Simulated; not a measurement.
The numbers below are computed, except where a source is named.
Ba3+, configuration [Kr] 4d10 5s2 5p4 4f1 (not the ground configuration).

Level of theory: scalar-relativistic Kohn-Sham, BLYP, spin-polarised, spherical densities, finite nucleus; open shells are filled with parallel spins first (spin-orbit coupling, left out, can overturn this in heavy ions); Fermi nuclear charge, rms radius 4.8378 fm (a radial shooting solver on a logarithmic mesh with Libxc functionals).

Energy parts (eV):
part                      energy
total                 -221319.93
kinetic                233631.72
electron-nucleus      -534328.28
Hartree                 84755.43
exchange-correlation    -5378.80

Orbitals (lengths in bohr, moments of r in powers of bohr; <r^-3> diverges for s and p1/2; r(max) is where P^2 peaks; r(90%) holds 90 % of the orbital's charge):
1s up: occ. 1; eigenvalue (eV) -37285.15; <1/r> 60.69; r(max) 0.01643; r(90%) 0.0461
1s down: occ. 1; eigenvalue (eV) -37285.03; <1/r> 60.69; r(max) 0.01643; r(90%) 0.0461
2s up: occ. 1; eigenvalue (eV) -5912.258; <1/r> 13.96; r(max) 0.09288; r(90%) 0.170
2s down: occ. 1; eigenvalue (eV) -5912.203; <1/r> 13.96; r(max) 0.09288; r(90%) 0.170
2p up: occ. 3; eigenvalue (eV) -5304.744; <r^-3> 7029; <1/r> 13.28; r(max) 0.07461; r(90%) 0.157
2p down: occ. 3; eigenvalue (eV) -5304.651; <r^-3> 7029; <1/r> 13.28; r(max) 0.07462; r(90%) 0.157
3s up: occ. 1; eigenvalue (eV) -1264.476; <1/r> 5.043; r(max) 0.2663; r(90%) 0.429
3s down: occ. 1; eigenvalue (eV) -1264.232; <1/r> 5.043; r(max) 0.2663; r(90%) 0.429
3p up: occ. 3; eigenvalue (eV) -1069.688; <r^-3> 1382; <1/r> 4.784; r(max) 0.2605; r(90%) 0.435
3p down: occ. 3; eigenvalue (eV) -1069.431; <r^-3> 1382; <1/r> 4.785; r(max) 0.2605; r(90%) 0.434
3d up: occ. 5; eigenvalue (eV) -786.6078; <r^-3> 190.1; <1/r> 4.536; r(max) 0.2150; r(90%) 0.417
3d down: occ. 5; eigenvalue (eV) -786.3864; <r^-3> 190.1; <1/r> 4.537; r(max) 0.2150; r(90%) 0.417
4s up: occ. 1; eigenvalue (eV) -265.4912; <1/r> 2.081; r(max) 0.6251; r(90%) 0.971
4s down: occ. 1; eigenvalue (eV) -264.7465; <1/r> 2.081; r(max) 0.6252; r(90%) 0.970
4p up: occ. 3; eigenvalue (eV) -202.7794; <r^-3> 287.7; <1/r> 1.915; r(max) 0.6539; r(90%) 1.05
4p down: occ. 3; eigenvalue (eV) -202.0130; <r^-3> 287.9; <1/r> 1.916; r(max) 0.6540; r(90%) 1.04
4d up: occ. 5; eigenvalue (eV) -111.8193; <r^-3> 31.57; <1/r> 1.646; r(max) 0.6965; r(90%) 1.22
4d down: occ. 5; eigenvalue (eV) -110.9517; <r^-3> 31.69; <1/r> 1.649; r(max) 0.6963; r(90%) 1.21
4f up: occ. 1; eigenvalue (eV) -20.7115; <r^-3> 2.504; <1/r> 0.9715; r(max) 0.8449; r(90%) 2.48
4f down: occ. 0; eigenvalue (eV) -19.3008; <r^-3> 2.566; <1/r> 0.9791; r(max) 0.8344; r(90%) 2.52
5s up: occ. 1; eigenvalue (eV) -57.3214; <1/r> 0.8132; r(max) 1.470; r(90%) 2.31
5s down: occ. 1; eigenvalue (eV) -55.2531; <1/r> 0.8144; r(max) 1.464; r(90%) 2.32
5p up: occ. 3; eigenvalue (eV) -41.9234; <r^-3> 42.07; <1/r> 0.7019; r(max) 1.656; r(90%) 2.67
5p down: occ. 1; eigenvalue (eV) -39.9029; <r^-3> 41.51; <1/r> 0.6967; r(max) 1.656; r(90%) 2.71
5d up: occ. 0; eigenvalue (eV) -22.4840; <r^-3> 3.091; <1/r> 0.5066; r(max) 2.183; r(90%) 3.72
5d down: occ. 0; eigenvalue (eV) -21.0911; <r^-3> 2.752; <1/r> 0.4852; r(max) 2.246; r(90%) 3.89
6s up: occ. 0; eigenvalue (eV) -19.9017; <1/r> 0.3645; r(max) 3.354; r(90%) 4.99
6s down: occ. 0; eigenvalue (eV) -19.4409; <1/r> 0.3562; r(max) 3.416; r(90%) 5.07
6p up: occ. 0; eigenvalue (eV) -15.6605; <r^-3> 9.594; <1/r> 0.3151; r(max) 3.885; r(90%) 5.80

The highest occupied level is 4f up at -20.711 eV. The configuration is held as typed, so some empty levels lie below it. The density falls to 0.001 e/bohr^3 at r = 3.60 bohr.

Cost: the run behind this took 0.25 s on one thread (processor not recorded).
